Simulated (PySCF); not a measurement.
One formula, C3H14OSi3, several structures.

PySCF, B3LYP/def2-SVPD, density fitting, gas phase; each molecule at its own PBE0-D3(BJ)/def2-SVP geometry, one conformer. Singlet excitations by full TDDFT with frozen cores, triplets by Tamm–Dancoff TDDFT and ionisation energies by ΔSCF, from the lowest of the holes tried. 

Torsions of the conformers computed, which needn't be the lowest (atom-mapped SMILES):
- `[CH3:1][CH:2]([CH3:3])[O:4][SiH2:5][SiH2:6][SiH3:7]`: C1–C2–O4–Si5 85°, C2–O4–Si5–Si6 179°, O4–Si5–Si6–Si7 21°
- `[CH3:1][CH:2]([CH3:3])[Si@@H:4]([SiH3:5])[O:6][SiH3:7]`: C1–C2–Si4–Si5 -175°, C2–Si4–O6–Si7 -8°
- `[CH3:1][CH2:2][Si@@H:3]([CH3:4])[O:5][SiH2:6][SiH3:7]`: C1–C2–Si3–C4 62°, C2–Si3–O5–Si6 -108°, Si3–O5–Si6–Si7 -166°
- `[CH3:1][CH2:2][CH2:3][SiH2:4][O:5][SiH2:6][SiH3:7]`: C1–C2–C3–Si4 62°, C2–C3–Si4–O5 168°, C3–Si4–O5–Si6 0°, Si4–O5–Si6–Si7 -51°
- `[CH3:1][CH:2]([CH3:3])[O:4][SiH:5]([SiH3:6])[SiH3:7]`: C1–C2–O4–Si5 101°, C2–O4–Si5–Si6 -176°
- `[CH3:1][CH2:2][Si@H:3]([OH:4])[CH:5]([SiH3:6])[SiH3:7]`: C1–C2–Si3–O4 -61°, C2–Si3–C5–Si6 177°, H–O4–Si3–C2 173°

Reference: `CC(C)O[SiH2][SiH2][SiH3]`, with HOMO energy -7.52 eV, LUMO energy -0.55 eV, lowest singlet excitation 6.12 eV, lowest triplet excitation 5.47 eV, mean polarisability 132.0 au, dipole moment 1.35 D and vertical ionisation energy 9.35 eV.

Changes against it:

```
                  molecule  Δ electronic energy (kcal/mol)  Δ HOMO energy (eV)  Δ LUMO energy (eV)  Δ lowest singlet excitation (eV)  Δ lowest triplet excitation (eV)  Δ mean polarisability (au)  Δ dipole moment (D)  Δ vertical ionisation energy (eV)
    CCC[SiH2]O[SiH2][SiH3]                           -30.4               -0.03               +0.02                             -0.08                             +0.05                        -7.2                -0.17                              -0.02
 CC(C)O[SiH]([SiH3])[SiH3]                            +1.3               +0.25               -0.07                             -0.45                             -0.35                        +1.3                -0.13                              -0.28
CC[Si@H](O)C([SiH3])[SiH3]                           -20.1               -0.42               +0.26                             +0.65                             +1.08                        -9.4                -0.32                              +0.36
```

Rows whose labels were lost:

```tsv
row	Δ electronic energy (kcal/mol)	Δ HOMO energy (eV)	Δ LUMO energy (eV)	Δ lowest singlet excitation (eV)	Δ lowest triplet excitation (eV)	Δ mean polarisability (au)	Δ dipole moment (D)	Δ vertical ionisation energy (eV)
P	-41.4	-0.08	+0.18	+0.10	+0.22	-6.6	-0.07	-0.01
Q	-29.6	+0.19	+0.13	-0.12	+0.10	-6.3	-0.11	-0.22
```

Q: Which row belongs to which of `CC(C)[Si@@H]([SiH3])O[SiH3]` and `CC[Si@@H](C)O[SiH2][SiH3]`?

A: P = `CC[Si@@H](C)O[SiH2][SiH3]` and Q = `CC(C)[Si@@H]([SiH3])O[SiH3]`. P and Q are told apart most clearly by the electronic energy (-41.4 against -29.6 kcal/mol).

Q: Which row has the smallest HOMO–LUMO gap and which the largest, and does the HOMO or the LUMO shift more there?

A: Smallest, counted from the reference: `CC(C)O[SiH]([SiH3])[SiH3]`, -0.32 eV (HOMO +0.25, LUMO -0.07), the larger shift being that of the HOMO. Largest: `CC[Si@H](O)C([SiH3])[SiH3]`, +0.68 eV (HOMO -0.42, LUMO +0.26), the larger shift being that of the HOMO.

Cost: 6 timed runs behind this (TDDFT B3LYP/def2-SVPD; inputs of 21 atoms) needed 4 to 15 min of wall time each (median 8.8 min), on one thread of various Arm Neoverse and Intel Xeon processors. The hosts were shared, so the times are rough.
